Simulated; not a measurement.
Spin polarisation of the 6d1 shell in the rutherfordium ion Rf+. Start: [Rn] 5f14 6d(up 0.5, down 0.5) 7s2; electrons of 6d are moved from spin down to spin up, other shells keep equal spins. Calculated with a radial shooting solver on a logarithmic mesh with Libxc functionals: scalar-relativistic Kohn-Sham, PBE, spin-polarised, spherical densities, finite nucleus; Fermi nuclear charge, rms radius of each element as measured or else 0.836 A^(1/3) + 0.57 fm.

| moment (Bohr magnetons) | E - E(0) (eV) | e(6d up) (eV) | e(6d down) (eV) | 7s down minus up (eV) | 5f down minus up (eV) |
|---|---|---|---|---|---|
| 0 | 0.000 | -9.390 | -9.390 | 0.000 | 0.000 |
| 0.25 | -0.009 | -9.462 | -9.315 | 0.138 | 0.026 |
| 0.5 | -0.037 | -9.531 | -9.236 | 0.276 | 0.051 |
| 0.75 | -0.083 | -9.598 | -9.154 | 0.413 | 0.077 |
| 1 | -0.148 | -9.660 | -9.069 | 0.551 | 0.103 |

At moment 1 the spin-polarisation energy is -0.148 eV and the 6d exchange splitting 0.591 eV, that is 0.591 eV per Bohr magneton; E = -I m^2/4 would give I = 0.591 eV.

Timing: 5 timed runs behind this needed 0.39 to 0.4 s of wall time each (median 0.4 s), on one thread (processor not recorded).
